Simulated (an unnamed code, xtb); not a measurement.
**Two isomers of C2HBS**

We compare I, `B=C=C=S`, a singlet, with II, `C1=C2SB12`, a singlet. Both are isolated molecules in the gas phase, relaxed with B3LYP-D4/def2-TZVP.

I (Å):

```xyz
5

C     0.0000    0.0000   -0.0487
C     0.0000    0.0000    1.2285
B     0.0000    0.0000   -1.3987
S     0.0000    0.0000    2.7836
H     0.0000    0.0000   -2.5647
```

II (Å):

```xyz
5

C     2.0394    2.6967   -0.8298
C     1.1885    3.4573   -0.1204
B     0.5637    3.2527   -1.4186
S     1.5471    2.2707   -2.4839
H     1.1776    3.8773    0.8664
```

Problem. Which of the two would you expect CCSD(T)/def2-TZVPP electronic energies to favour?

Solution. Structure I; the calculation gives E(II) − E(I) = +1.030 eV.

How the difference moves with the method:

```tsv
level	geometry	E(II) − E(I) (eV)	departure from the last row (eV)	job, with rough time for the two
B3LYP-D4/def2-TZVP	B3LYP-D4/def2-TZVP	+1.488	+0.458	optimisation, 25 s
HF/def2-TZVPP	B3LYP-D4/def2-TZVP	+1.335	+0.305	part of the CCSD(T) run
MP2/def2-TZVPP	B3LYP-D4/def2-TZVP	+1.108	+0.078	part of the CCSD(T) run
CCSD(T)/def2-TZVPP	B3LYP-D4/def2-TZVP	+1.030		single point, 19 s
```

As drawn, II has 1 C–S, 1 B–S, 2 C–B, 1 C–H in place of 1 C=B, 1 C=S, 1 B–H. Structure I has no ring, II 2 3-membered rings.

None of the levels shown reverses the order. The largest departure from CCSD(T)/def2-TZVPP is that of B3LYP-D4/def2-TZVP, 0.458 eV. Levels run at GFN2-xTB geometries aren't shown.

With harmonic frequencies from B3LYP-D4/def2-TZVP (ideal gas, rigid rotor, one conformer each, 298.15 K, 1 atm): the zero-point term adds +0.003 eV; ΔH is +1.017 and ΔG +0.998 eV.

The T1 diagnostic of structures I and II is large, so the coupled-cluster value is less sure. The correlated steps freeze 8 core orbitals. Programs: unnamed code; the last row on 2 threads of Arm Neoverse V1 on a shared host.
